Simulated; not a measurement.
`F[SiH](F)S[SiH](Cl)Cl` → `F[SiH](F)[S]`• + `Cl[SiH]Cl`• at 500 K and 1 bar (homolysis of the S–Si bond).

Computed with an electronic-structure code on PBE0-D4/def2-TZVP structures; ΔE is electronic, products minus reactants. CBS: MP2 limit from def2 TZ/QZ plus the TZ coupled-cluster correction, frozen cores. Open shells (•) are unrestricted, without spin–orbit coupling. Each species was taken in one conformer, which may not be the lowest.

```tsv
species	CCSD(T)/CBS energy (Eh)	H − E (kJ/mol)	S (J/(mol·K))
`F[SiH](F)S[SiH](Cl)Cl`	-2096.58112	138.8	512.9
`F[SiH](F)[S]`•	-887.15400	72.6	349.1
`Cl[SiH]Cl`•	-1209.27657	54.9	329.2
```

H − E and S are ideal-gas, rigid-rotor, harmonic terms from PBE0-D4/def2-TZVP, for one conformer and one mirror image of each species, with the whole ground term of open shells counted as degenerate. 1 Eh = 2625.50 kJ/mol, R = 8.31446 J/(mol·K).

**Question.** By hand: ΔE, ΔH, ΔS and ΔG.

**Answer.** ΔE = (-887.15400) + (-1209.27657) − (-2096.58112) = 0.15055 Eh = 395.3 kJ/mol. Δ(H − E) = 72.6 + 54.9 − 138.8 = -11.3, so ΔH = 384.0 kJ/mol. ΔS = 349.1 + 329.2 − 512.9 = 165.4 J/(mol·K). ΔG = 384.0 − 500 × (165.4)/1000 = 301.3 kJ/mol.

**Question.** By hand: the equilibrium constant, and the temperature at which ΔG would vanish if ΔH and ΔS stayed fixed.

**Answer.** log₁₀ K = −ΔG/(RT ln 10) = -31.5. ΔG = 0 at ΔH/ΔS = 2322 K.

The number of gas molecules changes by +1, which sets the sign of ΔS. A doubt of 5 kJ/mol in ΔE shifts log₁₀ K by 0.5 here. Other conformers and mirror images would add mixing entropy, several J/(mol·K) or more a flexible species. Modes under 60 cm⁻¹, often nearly free rotors, make the harmonic entropy too high. These are equilibria of isolated gas molecules and say nothing of rates. Largest T1 diagnostic: 0.013 (customary marks: 0.02 for closed shells, 0.045 for open ones).

Wall times of runs on species here (4 to 9 atoms): PBE0-D4/def2-TZVP relaxation (3 runs), 16 to 60 s each on 2 threads, plus one NVIDIA H100 GPU for one of the runs; PBE0-D4/def2-TZVP vibrational analysis (3 runs), 53 to 76 s each on 2 threads, plus one NVIDIA H100 GPU for one of the runs. The processor was AMD EPYC 7R13 (where recorded). Some hosts and some GPUs were shared, so the times are rough. The program was a development build.
